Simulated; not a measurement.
## Nudged elastic band run: Cl2F3Zr

input.yaml

```yaml
crystal:
  periodic: [false, false, false]
  atoms:
    - { symbol: Zr, position_ang: [0.000753, -0.000226, 0.664654] }
    - { symbol: F, position_ang: [1.461145, 0.000617, 1.87888] }
    - { symbol: F, position_ang: [0.511827, -5.3e-05, -1.192171] }
    - { symbol: Cl, position_ang: [-0.374005, 2.479303, 0.353252] }
    - { symbol: Cl, position_ang: [-0.374539, -2.479579, 0.35283] }
    - { symbol: F, position_ang: [-1.73188, -6.2e-05, 1.504855] }
magnetization:
  spin_polarized: true
  initial_magnetization: 1
basis:
  gaussian: { orbitals: def2-SVP }
hamiltonian:
  xc: pbe
  dispersion: d4
neb:
  order_check: false
  images: 5
  f_tol: 0.05
  max_iterations: 60
  final_atoms:
    - { symbol: Zr, position_ang: [0.07760204, 0.19432453, 0.53831281] }
    - { symbol: F, position_ang: [1.56498342, -0.01485677, 1.70296391] }
    - { symbol: F, position_ang: [0.5818386, -0.03545359, -1.27966729] }
    - { symbol: Cl, position_ang: [-0.40980158, 2.51813906, 0.68518637] }
    - { symbol: Cl, position_ang: [-0.56427302, -2.3906021, 0.77383421] }
    - { symbol: F, position_ang: [-1.75704845, -0.27155112, 1.14167] }
  initial_path:
    images:
      - { positions_ang: [[0.000753, -0.000226, 0.664654], [1.461145, 0.000617, 1.87888], [0.511827, -5.3e-05, -1.192171], [-0.374005, 2.479303, 0.353252], [-0.374539, -2.479579, 0.35283], [-1.73188, -6.2e-05, 1.504855]] }
      - { positions_ang: [[-0.00480912, -0.00015627, 0.44241965], [0.98869638, 0.00041981, 1.99497027], [0.95216359, -8.605e-05, -1.03182213], [-0.65758732, 2.33831713, -0.03423145], [-0.65803281, -2.33847087, -0.0344844], [-1.12712973, -2.376e-05, 2.22544805]] }
      - { positions_ang: [[-0.01037124, -8.654e-05, 0.22018531], [0.51624777, 0.00022263, 2.11106055], [1.39250019, -0.00011911, -0.87147326], [-0.94116965, 2.19733126, -0.42171489], [-0.94152661, -2.19736273, -0.4217988], [-0.52237945, 1.448e-05, 2.9460411]] }
      - { positions_ang: [[-0.01593336, -1.681e-05, -0.00204904], [0.04379915, 2.544e-05, 2.22715082], [1.83283678, -0.00015216, -0.71112439], [-1.22475197, 2.05634539, -0.80919834], [-1.22502042, -2.0562546, -0.8091132], [0.08237082, 5.273e-05, 3.66663414]] }
      - { positions_ang: [[0.01524511, 0.06476364, 0.17807158], [0.55086058, -0.00493529, 2.05242185], [1.41583739, -0.01191931, -0.90063869], [-0.95310184, 2.21027662, -0.3110701], [-1.00477129, -2.16770376, -0.28146406], [-0.53076894, -0.09048189, 2.82497943]] }
      - { positions_ang: [[0.04642357, 0.12954408, 0.35819219], [1.057922, -0.00989603, 1.87769288], [0.99883799, -0.02368645, -1.09015299], [-0.68145171, 2.36420784, 0.18705813], [-0.78452216, -2.27915293, 0.24618507], [-1.1439087, -0.1810165, 1.98332471]] }
      - { positions_ang: [[0.07760204, 0.19432453, 0.53831281], [1.56498342, -0.01485677, 1.70296391], [0.5818386, -0.03545359, -1.27966729], [-0.40980158, 2.51813906, 0.68518637], [-0.56427302, -2.3906021, 0.77383421], [-1.75704845, -0.27155112, 1.14167]] }
```

Launched with:

```bash
$ dft run input.yaml --threads 4 --pin off --max-ram 5120MiB --backend cpu --events-out ev --progress --plain --runs-dir out
```

Output, in part (warnings, iteration lines):

```
NEB end point (image 0): max|allowed force component| = 2.480e-2 eV/Å (the criterion of neb.relax_end_points is 1.000e-2)
NEB end point (image 6): max|allowed force component| = 6.176e-3 eV/Å (the criterion of neb.relax_end_points is 1.000e-2)
NEB iter   1: max|band force component| = 1.421e1 eV/Å  barrier→ = 6.5643 eV  barrier← = 6.6134 eV  Δτ_max = 0.2000 Å  (1526 SCF iters)
NEB iter   2: max|band force component| = 7.332e0 eV/Å  barrier→ = 3.3033 eV  barrier← = 3.3524 eV  Δτ_max = 0.1995 Å  (278 SCF iters)
NEB iter   3: max|band force component| = 4.723e0 eV/Å  barrier→ = 2.8500 eV  barrier← = 2.8992 eV  Δτ_max = 0.1940 Å  (214 SCF iters)
NEB iter   4: max|band force component| = 1.758e0 eV/Å  barrier→ = 2.3547 eV  barrier← = 2.4039 eV  Δτ_max = 0.1953 Å  (209 SCF iters)
NEB iter   5: max|band force component| = 1.204e0 eV/Å  barrier→ = 2.2439 eV  barrier← = 2.2930 eV  Δτ_max = 0.1628 Å  (266 SCF iters)
NEB iter   6: max|band force component| = 7.499e-1 eV/Å  barrier→ = 2.1869 eV  barrier← = 2.2361 eV  Δτ_max = 0.2000 Å  (259 SCF iters)
NEB iter   7: max|band force component| = 1.423e0 eV/Å  barrier→ = 2.1087 eV  barrier← = 2.1578 eV  Δτ_max = 0.0996 Å  (301 SCF iters)
NEB iter   8: max|band force component| = 1.008e0 eV/Å  barrier→ = 2.0766 eV  barrier← = 2.1258 eV  Δτ_max = 0.0998 Å  (273 SCF iters)
NEB iter   9: max|band force component| = 8.686e-1 eV/Å  barrier→ = 2.0186 eV  barrier← = 2.0678 eV  Δτ_max = 0.0968 Å  (285 SCF iters)
NEB iter  10: max|band force component| = 5.386e-1 eV/Å  barrier→ = 1.9897 eV  barrier← = 2.0389 eV  Δτ_max = 0.1937 Å  (289 SCF iters)
NEB iter  11: max|band force component| = 2.150e0 eV/Å  barrier→ = 1.9906 eV  barrier← = 2.0397 eV  Δτ_max = 0.1016 Å  (246 SCF iters)
NEB iter  12: max|band force component| = 5.560e-1 eV/Å  barrier→ = 1.9227 eV  barrier← = 1.9718 eV  Δτ_max = 0.2000 Å  (217 SCF iters)
NEB iter  13: max|band force component| = 9.333e-1 eV/Å  barrier→ = 1.7539 eV  barrier← = 1.8030 eV  Δτ_max = 0.2000 Å  (219 SCF iters)
NEB iter  14: max|band force component| = 1.058e0 eV/Å  barrier→ = 1.4791 eV  barrier← = 1.5282 eV  Δτ_max = 0.1926 Å  (213 SCF iters)
NEB iter  15: max|band force component| = 9.039e-1 eV/Å  barrier→ = 1.3056 eV  barrier← = 1.3548 eV  Δτ_max = 0.1950 Å  (210 SCF iters)
NEB iter  16: max|band force component| = 6.830e-1 eV/Å  barrier→ = 1.2161 eV  barrier← = 1.2652 eV  Δτ_max = 0.2000 Å  (206 SCF iters)
NEB iter  17: max|band force component| = 1.665e0 eV/Å  barrier→ = 1.0477 eV  barrier← = 1.0968 eV  Δτ_max = 0.1021 Å  (257 SCF iters)
NEB iter  18: max|band force component| = 8.684e-1 eV/Å  barrier→ = 0.9066 eV  barrier← = 0.9557 eV  Δτ_max = 0.2000 Å  (232 SCF iters)
NEB iter  19: max|band force component| = 9.342e-1 eV/Å  barrier→ = 0.8145 eV  barrier← = 0.8636 eV  Δτ_max = 0.2000 Å  (223 SCF iters)
NEB iter  20: max|band force component| = 1.398e0 eV/Å  barrier→ = 0.5009 eV  barrier← = 0.5500 eV  Δτ_max = 0.1006 Å  (213 SCF iters)
NEB iter  21: max|band force component| = 1.017e0 eV/Å  barrier→ = 0.3163 eV  barrier← = 0.3655 eV  Δτ_max = 0.2000 Å  (204 SCF iters)
NEB iter  22: max|band force component| = 1.526e0 eV/Å  barrier→ = 0.1302 eV  barrier← = 0.1793 eV  Δτ_max = 0.0994 Å  (192 SCF iters)
NEB iter  23: max|band force component| = 6.568e-1 eV/Å  barrier→ = 0.0758 eV  barrier← = 0.1249 eV  Δτ_max = 0.1909 Å  (189 SCF iters)
NEB iter  24: max|band force component| = 5.939e-1 eV/Å  barrier→ = 0.0520 eV  barrier← = 0.1011 eV  Δτ_max = 0.0944 Å  (173 SCF iters)
NEB iter  25: max|band force component| = 4.087e-1 eV/Å  barrier→ = 0.0135 eV  barrier← = 0.0626 eV  CI = image 3  Δτ_max = 0.1907 Å  (180 SCF iters)
NEB iter  26: max|band force component| = 7.127e-1 eV/Å  barrier→ = 0.0895 eV  barrier← = 0.1386 eV  CI = image 3  Δτ_max = 0.0965 Å  (165 SCF iters)
NEB iter  27: max|band force component| = 6.297e-1 eV/Å  barrier→ = 0.1403 eV  barrier← = 0.1894 eV  CI = image 3  Δτ_max = 0.1949 Å  (158 SCF iters)
NEB iter  28: max|band force component| = 7.810e-1 eV/Å  barrier→ = 0.2788 eV  barrier← = 0.3280 eV  CI = image 3  Δτ_max = 0.2000 Å  (179 SCF iters)
NEB iter  29: max|band force component| = 1.073e0 eV/Å  barrier→ = 0.3149 eV  barrier← = 0.3640 eV  CI = image 3  Δτ_max = 0.1994 Å  (170 SCF iters)
NEB iter  30: max|band force component| = 6.855e-1 eV/Å  barrier→ = 0.1978 eV  barrier← = 0.2469 eV  CI = image 3  Δτ_max = 0.2000 Å  (182 SCF iters)
NEB iter  31: max|band force component| = 7.848e-1 eV/Å  barrier→ = 0.2432 eV  barrier← = 0.2923 eV  CI = image 3  Δτ_max = 0.2000 Å  (185 SCF iters)
NEB iter  32: max|band force component| = 1.116e0 eV/Å  barrier→ = 0.1877 eV  barrier← = 0.2368 eV  CI = image 3  Δτ_max = 0.2000 Å  (197 SCF iters)
NEB iter  33: max|band force component| = 1.210e0 eV/Å  barrier→ = 0.2361 eV  barrier← = 0.2852 eV  CI = image 4  Δτ_max = 0.1986 Å  (210 SCF iters)
NEB iter  34: max|band force component| = 1.398e0 eV/Å  barrier→ = 0.3581 eV  barrier← = 0.4072 eV  CI = image 4  Δτ_max = 0.2000 Å  (228 SCF iters)
NEB iter  35: max|band force component| = 1.444e0 eV/Å  barrier→ = 0.3070 eV  barrier← = 0.3561 eV  CI = image 4  Δτ_max = 0.2000 Å  (230 SCF iters)
NEB iter  36: max|band force component| = 9.259e-1 eV/Å  barrier→ = 0.1356 eV  barrier← = 0.1847 eV  CI = image 4  Δτ_max = 0.2000 Å  (239 SCF iters)
NEB iter  37: max|band force component| = 3.476e-1 eV/Å  barrier→ = 0.0526 eV  barrier← = 0.1018 eV  CI = image 3  Δτ_max = 0.1984 Å  (266 SCF iters)
NEB iter  38: max|band force component| = 5.602e-1 eV/Å  barrier→ = 0.1879 eV  barrier← = 0.2371 eV  CI = image 3  Δτ_max = 0.1007 Å  (237 SCF iters)
NEB iter  39: max|band force component| = 5.568e-1 eV/Å  barrier→ = 0.2021 eV  barrier← = 0.2512 eV  CI = image 3  Δτ_max = 0.2000 Å  (226 SCF iters)
NEB iter  40: max|band force component| = 5.123e-1 eV/Å  barrier→ = 0.1176 eV  barrier← = 0.1668 eV  CI = image 3  Δτ_max = 0.2000 Å  (229 SCF iters)
NEB iter  41: max|band force component| = 1.258e0 eV/Å  barrier→ = 0.0901 eV  barrier← = 0.1393 eV  CI = image 4  Δτ_max = 0.0990 Å  (203 SCF iters)
NEB iter  42: max|band force component| = 1.208e0 eV/Å  barrier→ = 0.0843 eV  barrier← = 0.1334 eV  CI = image 2  Δτ_max = 0.2000 Å  (183 SCF iters)
NEB iter  43: max|band force component| = 1.168e0 eV/Å  barrier→ = 0.0972 eV  barrier← = 0.1463 eV  CI = image 3  Δτ_max = 0.1992 Å  (194 SCF iters)
NEB iter  44: max|band force component| = 1.225e0 eV/Å  barrier→ = 0.1125 eV  barrier← = 0.1616 eV  CI = image 3  Δτ_max = 0.1985 Å  (192 SCF iters)
NEB iter  45: max|band force component| = 1.020e0 eV/Å  barrier→ = 0.0787 eV  barrier← = 0.1278 eV  CI = image 3  Δτ_max = 0.1689 Å  (191 SCF iters)
NEB iter  46: max|band force component| = 2.864e-1 eV/Å  barrier→ = 0.0433 eV  barrier← = 0.0924 eV  CI = image 3  Δτ_max = 0.0566 Å  (187 SCF iters)
NEB iter  47: max|band force component| = 1.723e-1 eV/Å  barrier→ = 0.0353 eV  barrier← = 0.0844 eV  CI = image 3  Δτ_max = 0.2000 Å  (182 SCF iters)
NEB iter  48: max|band force component| = 1.535e-1 eV/Å  barrier→ = 0.0309 eV  barrier← = 0.0800 eV  CI = image 3  Δτ_max = 0.1993 Å  (195 SCF iters)
NEB iter  49: max|band force component| = 8.186e-1 eV/Å  barrier→ = 0.0733 eV  barrier← = 0.1225 eV  CI = image 2  Δτ_max = 0.1010 Å  (195 SCF iters)
NEB iter  50: max|band force component| = 1.343e0 eV/Å  barrier→ = 0.0679 eV  barrier← = 0.1171 eV  CI = image 2  Δτ_max = 0.1323 Å  (179 SCF iters)
NEB iter  51: max|band force component| = 1.086e0 eV/Å  barrier→ = 0.0688 eV  barrier← = 0.1180 eV  CI = image 2  Δτ_max = 0.2000 Å  (191 SCF iters)
NEB iter  52: max|band force component| = 1.693e0 eV/Å  barrier→ = 0.1995 eV  barrier← = 0.2487 eV  CI = image 2  Δτ_max = 0.2000 Å  (187 SCF iters)
NEB iter  53: max|band force component| = 1.160e0 eV/Å  barrier→ = 0.3106 eV  barrier← = 0.3597 eV  CI = image 4  Δτ_max = 0.1983 Å  (215 SCF iters)
NEB iter  54: max|band force component| = 8.208e-1 eV/Å  barrier→ = 0.2627 eV  barrier← = 0.3119 eV  CI = image 4  Δτ_max = 0.2000 Å  (211 SCF iters)
NEB iter  55: max|band force component| = 1.072e0 eV/Å  barrier→ = 0.0994 eV  barrier← = 0.1485 eV  CI = image 3  Δτ_max = 0.2000 Å  (203 SCF iters)
NEB iter  56: max|band force component| = 7.317e-1 eV/Å  barrier→ = 0.1294 eV  barrier← = 0.1785 eV  CI = image 4  Δτ_max = 0.1998 Å  (199 SCF iters)
NEB iter  57: max|band force component| = 8.314e-1 eV/Å  barrier→ = 0.1243 eV  barrier← = 0.1735 eV  CI = image 3  Δτ_max = 0.2000 Å  (197 SCF iters)
NEB iter  58: max|band force component| = 1.541e0 eV/Å  barrier→ = 0.0878 eV  barrier← = 0.1369 eV  CI = image 4  Δτ_max = 0.2000 Å  (203 SCF iters)
NEB iter  59: max|band force component| = 1.454e0 eV/Å  barrier→ = 0.1313 eV  barrier← = 0.1804 eV  CI = image 1  Δτ_max = 0.1977 Å  (201 SCF iters)
NEB iter  60: max|band force component| = 1.889e0 eV/Å  barrier→ = 0.3039 eV  barrier← = 0.3530 eV  CI = image 1  Δτ_max = 0.2000 Å  (201 SCF iters)
Error: NEB band did not converge after 60 iterations: max|band force component| = 1.89e0 eV/Å (threshold 5.0e-2); raise `neb.max_iterations` in a new run, which can start from the last band evaluated (`neb.initial_path`, with `crystal.atoms` and `neb.final_atoms` set to its first and last images), …
```

It did not converge within its limit. The band didn't meet its force threshold, so its energies are provisional: the largest band force was still 1.89 eV/Å, and over the last iterations the top moved between 0.09 and 0.30 eV.

Final band:

```tsv
image	path coordinate (Å)	energy (kcal/mol)
0	0.00	0.0
1	1.15	7.0
2	2.22	-0.3
3	2.93	0.9
4	3.63	3.0
5	4.37	-0.3
6	5.11	-1.1
```

Run time: 14 min on 4 threads of Arm Neoverse V1, on a shared host, peak memory 0.29 GiB.
